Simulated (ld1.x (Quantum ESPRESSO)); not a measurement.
PBE RRKJ dataset for nobelium (No), scalar-relativistic all-electron reference.

Input for ld1.x (Quantum ESPRESSO) 7.5:

```
&input
   title='No', zed=102., rel=1, dft='PBE', iswitch=3,
   config='[Rn] 5f13 6d1.5 7s1.5 7p0',
   nld=3, rlderiv=3.85, eminld=-7.0, emaxld=5.0, deld=0.02
 /
 &inputp
   pseudotype=2, tm=.false., rho0=0.02, lloc=1,
   nlcc=.true., new_core_ps=.true., rcore=0.65,
   file_pseudopw='No.UPF', file_wfcaegen='ae.wfc', file_wfcncgen='nc.wfc', file_beta='beta', file_chi='chi'
 /
3
6S  1  0   2.00   0.00  1.30  1.30  0.0
6D  3  2   1.50   0.00  3.55  3.55  0.0
6P  2  1   6.00   0.00  1.55  1.55  0.0
 &test
   configts(1)='6s2 6p6 6d1.5 7s1.5 7p0'
 /
```

Command:

```bash
ld1.x < No.in > No.out
```

Resulting log (shortened: banner, matrices, multipoles, cross overlaps and the repeated all-electron block are left out):

```
Program LD1 v.7.5
     --------------------------- All-electron run ----------------------------

     No
     scalar relativistic calculation

     atomic number is102.00
     dft =PBE   lsd =0 sic =0 latt =0  beta=0.20 tr2=1.0E-14
     Exchange-correlation= PBE
                           (   1   4   3   4   0   0   0)
     mesh =1299 r(mesh) =  99.48702 a.u. xmin = -7.00 dx = 0.01250
     1 Ry =  13.60569312 eV, c = 137.03599908

     n l     nl                  e(Ry)          e(Ha)          e(eV)
     1 0     1S 1( 2.00)    -11060.1533     -5530.0767   -150481.0521
     2 0     2S 1( 2.00)     -2155.0491     -1077.5245    -29320.9362
     2 1     2P 1( 6.00)     -1709.5291      -854.7645    -23259.3278
     3 0     3S 1( 2.00)      -561.4007      -280.7003     -7638.2453
     3 1     3P 1( 6.00)      -440.7493      -220.3747     -5996.7003
     4 0     4S 1( 2.00)      -151.3661       -75.6830     -2059.4403
     4 1     4P 1( 6.00)      -112.2115       -56.1057     -1526.7150
     3 2     3D 1(10.00)      -353.7634      -176.8817     -4813.1959
     5 0     5S 1( 2.00)       -35.2917       -17.6459      -480.1687
     5 1     5P 1( 6.00)       -22.6786       -11.3393      -308.5577
     4 2     4D 1(10.00)       -79.0562       -39.5281     -1075.6139
     6 0     6S 1( 2.00)        -5.0331        -2.5165       -68.4783
     5 2     5D 1(10.00)       -11.2093        -5.6047      -152.5109
     4 3     4F 1(14.00)       -45.9621       -22.9811      -625.3467
     6 1     6P 1( 6.00)        -2.1352        -1.0676       -29.0502
     5 3     5F 1(13.00)        -0.7967        -0.3983       -10.8392
     6 2     6D 1( 1.50)        -0.0985        -0.0492        -1.3398
     7 0     7S 1( 1.50)        -0.3709        -0.1855        -5.0467
     7 1     7P 1( 0.00)        -0.0838        -0.0419        -1.1400

     final scf error:  3.6E-15 reached in  29 iterations

     Etot =  -73184.274531 Ry,  -36592.137266 Ha, -995722.780702 eV

     Ekin =   91093.444240 Ry,   45546.722120 Ha, 1239389.447843 eV
     Encl = -189916.652527 Ry,  -94958.326263 Ha,-2583947.693225 eV
     Eh   =   26782.724571 Ry,   13391.362286 Ha,  364397.531516 eV
     Exc  =   -1143.790816 Ry,    -571.895408 Ha,  -15562.066835 eV

     normalization and overlap integrals

     s(1S/1S) =  1.000000  <r> =   0.0116  <r2> =    0.0002  r(max) =   0.0066
     s(2S/2S) =  1.000000  <r> =   0.0486  <r2> =    0.0028  r(max) =   0.0408
     s(2P/2P) =  1.000000  <r> =   0.0469  <r2> =    0.0027  r(max) =   0.0360
     s(3S/3S) =  1.000000  <r> =   0.1258  <r2> =    0.0182  r(max) =   0.1165
     s(3P/3P) =  1.000000  <r> =   0.1329  <r2> =    0.0205  r(max) =   0.1225
     s(4S/4S) =  1.000000  <r> =   0.2698  <r2> =    0.0821  r(max) =   0.2592
     s(4P/4P) =  1.000000  <r> =   0.2959  <r2> =    0.0994  r(max) =   0.2830
     s(3D/3D) =  1.000000  <r> =   0.1216  <r2> =    0.0173  r(max) =   0.1003
     s(5S/5S) =  1.000000  <r> =   0.5445  <r2> =    0.3314  r(max) =   0.5221
     s(5P/5P) =  1.000000  <r> =   0.6208  <r2> =    0.4326  r(max) =   0.5916
     s(4D/4D) =  1.000000  <r> =   0.3056  <r2> =    0.1073  r(max) =   0.2830
     s(6S/6S) =  1.000000  <r> =   1.1929  <r2> =    1.5912  r(max) =   1.0915
     s(5D/5D) =  1.000000  <r> =   0.7146  <r2> =    0.5797  r(max) =   0.6538
     s(4F/4F) =  1.000000  <r> =   0.2945  <r2> =    0.1005  r(max) =   0.2435
     s(6P/6P) =  1.000000  <r> =   1.5332  <r2> =    2.6573  r(max) =   1.3331
     s(5F/5F) =  1.000000  <r> =   1.0196  <r2> =    1.2748  r(max) =   0.7788
     s(6D/6D) =  1.000000  <r> =   3.3765  <r2> =   14.5949  r(max) =   2.1437
     s(7S/7S) =  1.000000  <r> =   3.5402  <r2> =   14.2853  r(max) =   2.9669
     s(7P/7P) =  1.000000  <r> =   5.9317  <r2> =   41.0884  r(max) =   4.6531

     ------------------------ End of All-electron run ------------------------

     --------------------- Generating NC pseudopotential ---------------------

      Generating local pot.: lloc=1, matching radius rcloc =   1.5500

      Computing core charge for nlcc:

       r > 0.65 : true rho core
      Core charge pseudized with two Bessel functions
      Integrated core pseudo-charge :  41.70

      Wfc   6S  rcut= 1.284  Estimated cut-off energy=       29.50 Ry
      Using 4 Bessel functions for this wfc, rho(0) = 0.020
      This function has    0 nodes for 0 < r <    1.284

      Wfc   6D  rcut= 3.579  Estimated cut-off energy=       18.20 Ry
      This function has    0 nodes for 0 < r <    3.579

     ------------------- End of pseudopotential generation -------------------

     Computing logarithmic derivative in   3.83357

       Warning: n=3, l=1 expected 1 nodes, found 0
       Setting wfc to zero for this iteration
       (This warning will only be printed once per wavefunction)

     Computing logarithmic derivative in   3.83357
     Computing the partial wave expansion
     R is outside the sphere for l=    0 j= 0.00
       no projector for channel:   1
     R is outside the sphere for l=    2 j= 0.00

     ---------------------- Testing the pseudopotential ----------------------

     No
     scalar relativistic calculation

     atomic number is102.00   valence charge is 11.00
     dft =PBE   lsd =0 sic =0 latt =0  beta=0.20 tr2=1.0E-14
     mesh =1299 r(mesh) =  99.48702 xmin = -7.00 dx = 0.01250

     n l     nl             e AE (Ry)        e PS (Ry)    De AE-PS (Ry)
     1 0     6S   1( 2.00)       -5.03306       -5.03307        0.00000
     2 1     6P   1( 6.00)       -2.13515       -2.13517        0.00002
     3 2     6D   1( 1.50)       -0.09848       -0.09848        0.00000
     2 0     7S   1( 1.50)       -0.37093       -0.37520        0.00427
     3 1     7P   1( 0.00)       -0.08378       -0.08378        0.00000

     eps = 9.1E-15  iter = 23

     Etot =  -73184.274531 Ry,  -36592.137266 Ha, -995722.780702 eV
     Etotps =  -209.803579 Ry,    -104.901790 Ha,   -2854.523115 eV

     Ekin =      23.249268 Ry,      11.624634 Ha,     316.322403 eV
     Encl =    -141.746582 Ry,     -70.873291 Ha,   -1928.560493 eV
     Ehrt =      58.129451 Ry,      29.064726 Ha,     790.891474 eV
     Ecxc =    -145.148871 Ry,     -72.574436 Ha,   -1974.850999 eV
     (Ecc =    -129.472377 Ry,     -64.736188 Ha,   -1761.561429 eV)
     Epseu=      -4.286845 Ry,      -2.143423 Ha,     -58.325501 eV

     ---------------------- End of pseudopotential test ----------------------
```

ld1.x takes every shell without a wave as core, so the model core holds the 7s electrons as well and exchange and correlation see them twice. This cancels in the reference configuration, but the file is broken for other ones, and its errors say nothing about a proper core correction.

Generation and configuration tests took about 2.1 s on one core of a shared server CPU.
